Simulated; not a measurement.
Reaction (formal exchange of groups at the Si–C bond): `N[SiH2]C[SiH3]` + `BC` → `CB[SiH2]N` + `C[SiH3]`

Program: an electronic-structure code. Geometries: PBE0-D4/def2-TZVP. ΔE: electronic, gas phase. CCSD(T)/CBS adds triple-zeta CCSD(T) − MP2 to the extrapolated MP2 energy (def2 sets, frozen cores). This one scheme is used for every species. Functionals use def2-TZVPP. B3LYP here is the variant with VWN-RPA as its local correlation; programs differ in this. Each species was taken in one conformer, which may not be the lowest.

| level | ΔE (kcal/mol) |
| --- | --- |
| PBE-D4 | 4.2 |
| r2SCAN0-D4 | 6.6 |
| PBE | 3.6 |
| B3LYP | 5.2 |
| r2SCAN0 | 6.4 |
| HF/def2-SVP | 6.8 |
| CCSD/def2-TZVPP | 7.0 |
| HF/def2-QZVPP | 7.6 |

Q: What does CCSD(T)/CBS give? (Best estimate.)

A: The calculation gave: +7.1 kcal/mol. The listed levels differ from it by -2.9, -0.5, -3.5, -1.9, -0.7, -0.3, -0.1, 0.5 kcal/mol.

Largest T1 diagnostic among the species: 0.011.

From PBE to PBE0 (25 % exact exchange), in def2-TZVPP and without D4, ΔE moves by +1.3 kcal/mol. At CCSD(T), def2-SVP lies −1.5 kcal/mol from the extrapolated value and def2-TZVPP −0.1 kcal/mol. The D4 term adds +1.0 kcal/mol with B3LYP and +0.5 kcal/mol with PBE0; it sums over pairs of atoms, weighted by their polarisabilities, and B3LYP, whose exchange is more repulsive, gets the larger term.

CCSD(T)/CBS has its own doubt, a few kJ/mol and more with outer-core shells, so smaller differences from it don't rank the levels.

Wall-clock times of runs on species here (7 to 13 atoms): PBE-D4/def2-TZVPP single point (4 runs), 0.75 to 3.6 s each; r2SCAN0-D4/def2-TZVPP single point (4 runs), 1.2 to 7.5 s each; PBE0-D4/def2-TZVP relaxation (4 runs), 2.9 s to 2.5 min each; PBE0-D4/def2-TZVP vibrational analysis (4 runs), 18 s to 3.1 min each. They ran on 2 to 4 threads of AMD EPYC 7B13 or Arm Neoverse V2 (where recorded). Some hosts were shared, and the program was a development build.
